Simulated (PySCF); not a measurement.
**The 28-electron isoelectronic series, spin-free X2C**

Calculated with PySCF 2.14 from differences of total energies of unrestricted determinants, without spin-orbit coupling. Each ion has its own even-tempered basis scaled to its charge (17s13p7d4f3g for the first); frozen: [Ne]. Ionisation energies in eV.

| ion | configuration | UHF | LDA | PBE | PBE0 | r2SCAN | MP2 (outer shells) | NIST (with spin-orbit, Breit and QED) |
| --- | --- | --- | --- | --- | --- | --- | --- | --- |
| At⁵⁷⁺ | [Ar] 3d10 (1S) | 6032.3 | 6028.2 | 6027.5 | 6029.3 | 6030.1 | 6034.0 | 5976 ± 6 (t) |
| Rn⁵⁸⁺ | [Ar] 3d10 (1S) | 6228.7 | 6224.5 | 6223.8 | 6225.6 | 6226.4 | 6230.4 | 6169 ± 6 (t) |
| Fr⁵⁹⁺ | [Ar] 3d10 (1S) | 6428.4 | 6424.0 | 6423.3 | 6425.2 | 6426.0 | 6430.0 | 6365 ± 7 (t) |
| Ra⁶⁰⁺ | [Ar] 3d10 (1S) | 6631.1 | 6626.6 | 6625.9 | 6627.8 | 6628.6 | 6632.8 | 6565 ± 10 (t) |
| Ac⁶¹⁺ | [Ar] 3d10 (1S) | 6837.1 | 6832.5 | 6831.8 | 6833.8 | 6834.6 | 6838.8 | 6767 ± 12 (t) |
| Th⁶²⁺ | [Ar] 3d10 (1S) | 7046.3 | 7041.5 | 7040.9 | 7042.8 | 7043.7 | 7048.0 | 6972 ± 15 (t) |
| Pa⁶³⁺ | [Ar] 3d10 (1S) | 7258.7 | 7253.9 | 7253.2 | 7255.2 | 7256.1 | 7260.4 | 7181 ± 19 (t) |
| U⁶⁴⁺ | [Ar] 3d10 (1S) | 7474.3 | 7469.3 | 7468.6 | 7470.7 | 7471.6 | 7476.0 | 7393 ± 24 (t) |
| Np⁶⁵⁺ | [Ar] 3d10 (1S) | 7693.1 | 7688.0 | 7687.3 | 7689.4 | 7690.3 | 7694.8 | 7610 ± 30 (t) |
| Pu⁶⁶⁺ | [Ar] 3d10 (1S) | 7915.3 | 7910.0 | 7909.3 | 7911.4 | 7912.4 | 7916.9 | 7830 ± 40 (t) |

Each ion has its own basis, so a series isn't perfectly smooth.

NIST values marked (s) are semi-empirical, (t) theoretical. Open shells are high-spin determinants of the terms that Hund's rules give.

Spin-orbit coupling of the open shells is absent from the calculated values and included in NIST's; it grows fast with Z.
